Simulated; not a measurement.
A short molecular-dynamics run on cis-[Co(py)2(ox)2]2- (C14H10CoN2O8²⁻).

```yaml
crystal:
  periodic: [false, false, false]
  atoms:
    - {symbol: Co, position_ang: [-0.861905, -0.016669, -0.869246]}
    - {symbol: N, position_ang: [-0.824398, -0.045735, 1.257129]}
    - {symbol: C, position_ang: [-0.680611, 1.120898, 1.927760]}
    - {symbol: C, position_ang: [-0.755422, 1.199789, 3.322988]}
    - {symbol: C, position_ang: [-0.993402, 0.028165, 4.067481]}
    - {symbol: C, position_ang: [-1.151154, -1.179926, 3.361221]}
    - {symbol: C, position_ang: [-1.061142, -1.176042, 1.963775]}
    - {symbol: H, position_ang: [-0.512964, 2.001564, 1.283050]}
    - {symbol: H, position_ang: [-0.632902, 2.176155, 3.818775]}
    - {symbol: H, position_ang: [-1.061256, 0.057054, 5.167818]}
    - {symbol: H, position_ang: [-1.347109, -2.127247, 3.890342]}
    - {symbol: H, position_ang: [-1.171569, -2.077998, 1.333365]}
    - {symbol: N, position_ang: [1.263931, 0.053263, -0.816304]}
    - {symbol: C, position_ang: [1.955224, -1.097379, -0.645060]}
    - {symbol: C, position_ang: [3.352474, -1.150455, -0.704899]}
    - {symbol: C, position_ang: [4.076491, 0.031122, -0.956374]}
    - {symbol: C, position_ang: [3.348858, 1.222395, -1.142491]}
    - {symbol: C, position_ang: [1.950903, 1.192903, -1.066280]}
    - {symbol: H, position_ang: [1.325876, -1.987198, -0.467595]}
    - {symbol: H, position_ang: [3.866011, -2.114539, -0.560261]}
    - {symbol: H, position_ang: [5.177844, 0.022574, -1.012866]}
    - {symbol: H, position_ang: [3.861828, 2.176165, -1.349942]}
    - {symbol: H, position_ang: [1.303659, 2.079851, -1.199012]}
    - {symbol: O, position_ang: [-2.828019, 0.482784, -0.740203]}
    - {symbol: C, position_ang: [-3.145542, 1.731369, -0.892017]}
    - {symbol: O, position_ang: [-4.289532, 2.204348, -0.888144]}
    - {symbol: C, position_ang: [-1.896412, 2.689517, -1.078907]}
    - {symbol: O, position_ang: [-2.045248, 3.899191, -1.283680]}
    - {symbol: O, position_ang: [-0.750128, 2.073429, -0.964778]}
    - {symbol: O, position_ang: [-0.918547, -2.105789, -0.719305]}
    - {symbol: C, position_ang: [-1.010712, -2.745603, -1.854413]}
    - {symbol: O, position_ang: [-1.188959, -3.961689, -1.982416]}
    - {symbol: C, position_ang: [-0.834029, -1.806510, -3.120089]}
    - {symbol: O, position_ang: [-0.812915, -2.299895, -4.255220]}
    - {symbol: O, position_ang: [-0.709224, -0.549840, -2.824208]}
basis:
  gaussian: {orbitals: def2-SVP, fitting: {mean_field: def2-universal-jkfit}}
total_charge: -2
magnetization: {spin_polarized: true, initial_magnetization: 3}
hamiltonian: {xc: {name: PBE}, dispersion: d4}
md: {timestep: 0.5 fs, n_steps: 15, ensemble: nve, temperature: 300, initial_velocities: maxwell_boltzmann, seed: 722}
scf: {omitted_lower_state_checks: [starts]}
```

```sh
$ dft run in.yaml --threads 2 --pin off --events-out ev --progress --plain --max-ram 32768MiB --backend cuda --devices 0, --max-vram 18GiB
```

```tsv
step	time (fs)	potential energy (eV)	kinetic (eV)	T (K)	conserved (eV)
0	0.0	-71596.6411	1.2797	300	-71595.3614
1	0.5	-71596.6221	1.2608	296	-71595.3612
2	1.0	-71596.5694	1.2088	283	-71595.3606
3	1.5	-71596.4935	1.1338	266	-71595.3597
4	2.0	-71596.4089	1.0501	246	-71595.3588
5	2.5	-71596.3300	0.9718	228	-71595.3582
6	3.0	-71596.2653	0.9071	213	-71595.3582
7	3.5	-71596.2154	0.8569	201	-71595.3586
8	4.0	-71596.1746	0.8155	191	-71595.3591
9	4.5	-71596.1348	0.7753	182	-71595.3595
10	5.0	-71596.0897	0.7301	171	-71595.3596
11	5.5	-71596.0371	0.6777	159	-71595.3594
12	6.0	-71595.9793	0.6203	145	-71595.3590
13	6.5	-71595.9222	0.5637	132	-71595.3585
14	7.0	-71595.8739	0.5159	121	-71595.3580
15	7.5	-71595.8430	0.4855	114	-71595.3575
```

Velocities are drawn at the set temperature; a run this short doesn't reach equilibrium.

A multiply charged anion in the gas phase is held together partly by the finite basis. The highest occupied level of an anion often lies above zero with these methods, and sets without diffuse functions describe the outer electron poorly. The charge -2 quartet is spin-contaminated (final ⟨S²⟩ up to 3.96, 3.75 for a pure state).

Frames (Å, forces in eV/Å):

```xyz
35
time=0.0 fs
Co   -0.862   -0.017   -0.869    0.005    0.001    0.006
N    -0.824   -0.046    1.257    0.000    0.001   -0.007
C    -0.681    1.121    1.928   -0.002    0.003    0.025
C    -0.755    1.200    3.323   -0.001   -0.018   -0.003
C    -0.993    0.028    4.067    0.005    0.028   -0.004
C    -1.151   -1.180    3.361    0.002   -0.006   -0.028
C    -1.061   -1.176    1.964   -0.003   -0.015    0.028
H    -0.513    2.002    1.283   -0.002   -0.011    0.010
H    -0.633    2.176    3.819    0.001    0.002    0.002
H    -1.061    0.057    5.168    0.003    0.004   -0.015
H    -1.347   -2.127    3.890    0.003    0.012   -0.012
H    -1.172   -2.078    1.333    0.000    0.002    0.001
N     1.264    0.053   -0.816   -0.009    0.001    0.000
C     1.955   -1.097   -0.645    0.029   -0.003   -0.001
C     3.352   -1.150   -0.705   -0.005    0.019   -0.002
C     4.076    0.031   -0.956   -0.002   -0.027    0.005
C     3.349    1.222   -1.142   -0.028    0.005    0.001
C     1.951    1.193   -1.066    0.023    0.011   -0.002
H     1.326   -1.987   -0.468    0.010    0.012   -0.002
H     3.866   -2.115   -0.560    0.001   -0.003    0.001
H     5.178    0.023   -1.013   -0.016   -0.005    0.003
H     3.862    2.176   -1.350   -0.013   -0.013    0.003
H     1.304    2.080   -1.199    0.004    0.000    0.000
O    -2.828    0.483   -0.740    0.003    0.011   -0.003
C    -3.146    1.731   -0.892   -0.011   -0.017    0.007
O    -4.290    2.204   -0.888    0.004    0.002   -0.003
C    -1.896    2.690   -1.079    0.004    0.016   -0.007
O    -2.045    3.899   -1.284    0.003   -0.018    0.006
O    -0.750    2.073   -0.965   -0.005   -0.002   -0.001
O    -0.919   -2.106   -0.719    0.000   -0.002    0.000
C    -1.011   -2.746   -1.854   -0.005    0.000   -0.006
O    -1.189   -3.962   -1.982    0.004    0.008    0.004
C    -0.834   -1.807   -3.120    0.004    0.006   -0.006
O    -0.813   -2.300   -4.255   -0.003   -0.004    0.004
O    -0.709   -0.550   -2.824   -0.002   -0.003    0.002
35
time=1.5 fs
Co   -0.862   -0.013   -0.869   -0.029   -0.119   -0.040
N    -0.823   -0.049    1.259   -0.176   -0.425    0.069
C    -0.685    1.115    1.922   -0.091    0.004    0.218
C    -0.760    1.202    3.327    0.164    0.300   -0.409
C    -0.991    0.023    4.063   -0.035    0.365    0.992
C    -1.152   -1.182    3.361    0.036   -0.459    0.124
C    -1.069   -1.184    1.969    0.128    0.429   -0.241
H    -0.548    1.963    1.230    0.116    0.243    0.231
H    -0.607    2.203    3.791   -0.148   -0.417    0.015
H    -1.066    0.038    5.190    0.103    0.040   -0.822
H    -1.307   -2.140    3.901   -0.066    0.251   -0.135
H    -1.186   -2.065    1.324   -0.009   -0.319   -0.061
N     1.268    0.069   -0.819   -0.294   -0.911    0.235
C     1.946   -1.101   -0.646    0.890    0.489    0.066
C     3.352   -1.154   -0.706   -0.026    0.235    0.052
C     4.082    0.044   -0.955   -1.891   -0.657    0.164
C     3.359    1.227   -1.143   -0.620    0.396   -0.132
C     1.945    1.197   -1.061    0.291    0.941   -0.344
H     1.351   -1.993   -0.413   -0.313   -0.053   -0.119
H     3.879   -2.122   -0.538   -0.205    0.349   -0.086
H     5.136    0.049   -1.001    1.791   -0.081   -0.089
H     3.877    2.179   -1.389   -0.159   -0.206    0.151
H     1.263    2.090   -1.204    0.571   -0.526    0.105
O    -2.831    0.479   -0.745    0.132    0.061   -0.024
C    -3.142    1.732   -0.895    0.277   -0.237    0.147
O    -4.284    2.197   -0.880   -0.198    0.219   -0.057
C    -1.879    2.690   -1.074   -0.653    0.076   -0.174
O    -2.049    3.897   -1.289    0.219   -0.072    0.063
O    -0.741    2.071   -0.969    0.187    0.051    0.051
O    -0.919   -2.104   -0.723    0.012    0.075    0.261
C    -1.016   -2.746   -1.849   -0.087    0.017   -0.342
O    -1.203   -3.961   -1.980    0.023   -0.026    0.047
C    -0.843   -1.809   -3.124    0.182    0.315    0.399
O    -0.811   -2.306   -4.253   -0.052   -0.015   -0.187
O    -0.703   -0.546   -2.824   -0.069   -0.333   -0.126
35
time=3.0 fs
Co   -0.862   -0.010   -0.868   -0.059   -0.231   -0.081
N    -0.822   -0.054    1.260   -0.331   -0.790    0.116
C    -0.689    1.109    1.917   -0.153    0.128    0.307
C    -0.763    1.206    3.330    0.280    0.367   -0.803
C    -0.988    0.019    4.059   -0.038    0.629    1.342
C    -1.153   -1.184    3.360    0.108   -0.691    0.232
C    -1.076   -1.192    1.973    0.225    0.632   -0.566
H    -0.580    1.930    1.183    0.211    0.381    0.493
H    -0.583    2.221    3.764   -0.263   -0.623    0.105
H    -1.068    0.020    5.195    0.164    0.095   -1.048
H    -1.268   -2.147    3.909   -0.164    0.343   -0.185
H    -1.200   -2.058    1.313    0.003   -0.445   -0.019
N     1.272    0.083   -0.821   -0.553   -1.711    0.446
C     1.938   -1.104   -0.646    1.455    0.748    0.166
C     3.352   -1.158   -0.706   -0.113    0.536    0.097
C     4.084    0.057   -0.953   -2.292   -1.190    0.224
C     3.369    1.233   -1.144   -1.164    0.662   -0.243
C     1.940    1.203   -1.057    0.715    1.398   -0.598
H     1.370   -1.999   -0.361   -0.455    0.065   -0.262
H     3.888   -2.123   -0.518   -0.296    0.481   -0.144
H     5.130    0.073   -0.991    2.168   -0.138   -0.105
H     3.889    2.178   -1.424   -0.226   -0.263    0.269
H     1.234    2.090   -1.207    0.835   -0.630    0.147
O    -2.833    0.475   -0.749    0.263    0.094   -0.044
C    -3.138    1.731   -0.897    0.488   -0.417    0.277
O    -4.279    2.190   -0.872   -0.353    0.409   -0.105
C    -1.863    2.691   -1.070   -1.231    0.120   -0.328
O    -2.053    3.894   -1.293    0.420   -0.120    0.116
O    -0.732    2.068   -0.972    0.339    0.108    0.092
O    -0.919   -2.102   -0.727    0.025    0.141    0.495
C    -1.022   -2.747   -1.844   -0.167    0.027   -0.642
O    -1.218   -3.960   -1.978    0.043   -0.049    0.087
C    -0.851   -1.811   -3.127    0.348    0.545    0.710
O    -0.810   -2.313   -4.251   -0.097   -0.004   -0.317
O    -0.697   -0.543   -2.823   -0.135   -0.606   -0.234
35
time=4.5 fs
Co   -0.862   -0.007   -0.868   -0.072   -0.328   -0.115
N    -0.821   -0.059    1.262   -0.456   -1.028    0.119
C    -0.693    1.103    1.912   -0.195    0.297    0.336
C    -0.767    1.210    3.331    0.309    0.072   -1.162
C    -0.985    0.015    4.059    0.000    0.798    0.943
C    -1.154   -1.188    3.360    0.208   -0.592    0.254
C    -1.083   -1.198    1.977    0.269    0.537   -0.924
H    -0.608    1.905    1.146    0.286    0.428    0.731
H    -0.566    2.226    3.740   -0.311   -0.514    0.278
H    -1.067    0.004    5.179    0.175    0.151   -0.623
H    -1.232   -2.147    3.913   -0.274    0.225   -0.124
H    -1.214   -2.060    1.303    0.046   -0.330    0.148
N     1.276    0.094   -0.822   -0.711   -2.261    0.602
C     1.933   -1.106   -0.646    1.681    0.806    0.314
C     3.352   -1.160   -0.707   -0.268    0.952    0.110
C     4.082    0.067   -0.950   -0.731   -1.528    0.193
C     3.376    1.240   -1.146   -1.631    0.716   -0.290
C     1.936    1.211   -1.053    1.265    1.240   -0.713
H     1.379   -2.004   -0.315   -0.428    0.320   -0.444
H     3.891   -2.114   -0.501   -0.233    0.339   -0.148
H     5.167    0.095   -0.983    0.604   -0.218   -0.057
H     3.897    2.171   -1.454   -0.185   -0.133    0.319
H     1.222    2.077   -1.207    0.744   -0.289    0.109
O    -2.836    0.471   -0.754    0.392    0.098   -0.059
C    -3.133    1.730   -0.899    0.563   -0.519    0.390
O    -4.275    2.184   -0.864   -0.414    0.548   -0.145
C    -1.848    2.692   -1.066   -1.649    0.094   -0.454
O    -2.056    3.891   -1.298    0.590   -0.136    0.160
O    -0.723    2.066   -0.976    0.401    0.190    0.120
O    -0.920   -2.100   -0.730    0.037    0.180    0.670
C    -1.028   -2.748   -1.840   -0.239    0.044   -0.862
O    -1.232   -3.960   -1.976    0.062   -0.055    0.118
C    -0.859   -1.812   -3.130    0.498    0.652    0.859
O    -0.808   -2.320   -4.249   -0.138    0.049   -0.339
O    -0.691   -0.541   -2.823   -0.195   -0.804   -0.314
35
time=6.0 fs
Co   -0.862   -0.004   -0.868   -0.060   -0.404   -0.142
N    -0.821   -0.067    1.264   -0.547   -1.090    0.073
C    -0.698    1.097    1.907   -0.223    0.399    0.382
C    -0.770    1.213    3.330    0.257   -0.490   -1.431
C    -0.983    0.013    4.059    0.063    0.861   -0.057
C    -1.154   -1.193    3.361    0.309   -0.228    0.194
C    -1.089   -1.204    1.979    0.277    0.282   -1.174
H    -0.630    1.890    1.124    0.343    0.445    0.853
H    -0.554    2.221    3.721   -0.287   -0.158    0.479
H    -1.063   -0.009    5.151    0.142    0.191    0.308
H    -1.203   -2.143    3.914   -0.368   -0.040    0.016
H    -1.227   -2.069    1.295    0.103   -0.107    0.339
N     1.278    0.102   -0.822   -0.719   -2.461    0.679
C     1.931   -1.106   -0.646    1.654    0.841    0.455
C     3.351   -1.161   -0.707   -0.416    1.423    0.090
C     4.079    0.074   -0.948    0.849   -1.631    0.139
C     3.381    1.248   -1.148   -1.935    0.517   -0.256
C     1.934    1.221   -1.051    1.845    0.516   -0.682
H     1.380   -2.002   -0.278   -0.334    0.521   -0.610
H     3.889   -2.098   -0.488   -0.056    0.003   -0.101
H     5.217    0.111   -0.976   -1.039   -0.300   -0.021
H     3.900    2.162   -1.478   -0.065    0.128    0.300
H     1.226    2.058   -1.204    0.344    0.373    0.001
O    -2.837    0.468   -0.758    0.516    0.072   -0.070
C    -3.128    1.728   -0.900    0.479   -0.524    0.480
O    -4.271    2.178   -0.856   -0.358    0.622   -0.178
C    -1.837    2.693   -1.064   -1.854   -0.033   -0.543
O    -2.058    3.888   -1.303    0.713   -0.108    0.190
O    -0.713    2.063   -0.979    0.341    0.307    0.135
O    -0.920   -2.098   -0.732    0.042    0.179    0.758
C    -1.035   -2.749   -1.838   -0.295    0.083   -0.967
O    -1.246   -3.959   -1.973    0.079   -0.044    0.136
C    -0.866   -1.811   -3.130    0.626    0.622    0.823
O    -0.807   -2.326   -4.248   -0.177    0.152   -0.239
O    -0.685   -0.539   -2.824   -0.248   -0.919   -0.359
35
time=7.5 fs
Co   -0.862   -0.002   -0.867   -0.018   -0.460   -0.162
N    -0.822   -0.075    1.265   -0.600   -0.951   -0.023
C    -0.703    1.093    1.904   -0.234    0.370    0.482
C    -0.772    1.216    3.327    0.176   -1.027   -1.524
C    -0.980    0.013    4.060    0.106    0.808   -1.025
C    -1.154   -1.198    3.361    0.382    0.183    0.118
C    -1.095   -1.209    1.979    0.276    0.046   -1.171
H    -0.645    1.883    1.121    0.379    0.464    0.806
H    -0.549    2.212    3.713   -0.238    0.202    0.611
H    -1.055   -0.018    5.128    0.106    0.215    1.150
H    -1.181   -2.140    3.916   -0.425   -0.276    0.140
H    -1.237   -2.081    1.295    0.143    0.054    0.425
N     1.279    0.106   -0.822   -0.575   -2.287    0.673
C     1.931   -1.105   -0.644    1.469    0.983    0.519
C     3.349   -1.159   -0.708   -0.428    1.753    0.078
C     4.077    0.078   -0.945    1.450   -1.505    0.074
C     3.381    1.257   -1.150   -1.970    0.145   -0.173
C     1.936    1.232   -1.050    2.192   -0.396   -0.574
H     1.373   -1.989   -0.255   -0.262    0.520   -0.690
H     3.886   -2.081   -0.476    0.111   -0.311   -0.047
H     5.247    0.122   -0.970   -1.783   -0.350   -0.012
H     3.903    2.156   -1.494    0.049    0.370    0.258
H     1.237    2.047   -1.202   -0.119    0.990   -0.111
O    -2.838    0.464   -0.763    0.629    0.020   -0.073
C    -3.121    1.725   -0.900    0.256   -0.438    0.543
O    -4.267    2.173   -0.849   -0.197    0.636   -0.205
C    -1.829    2.694   -1.062   -1.840   -0.249   -0.592
O    -2.059    3.885   -1.307    0.783   -0.039    0.206
O    -0.702    2.061   -0.983    0.159    0.454    0.140
O    -0.920   -2.096   -0.733    0.039    0.132    0.746
C    -1.042   -2.749   -1.837   -0.327    0.153   -0.939
O    -1.260   -3.959   -1.971    0.093   -0.015    0.140
C    -0.872   -1.810   -3.129    0.726    0.463    0.624
O    -0.806   -2.332   -4.247   -0.215    0.294   -0.040
O    -0.680   -0.539   -2.824   -0.292   -0.951   -0.369
```

Run time 2.6 min (2 threads of AMD EPYC 7R13 on a shared host and a share (18 GiB) of an NVIDIA H100 80GB HBM3).
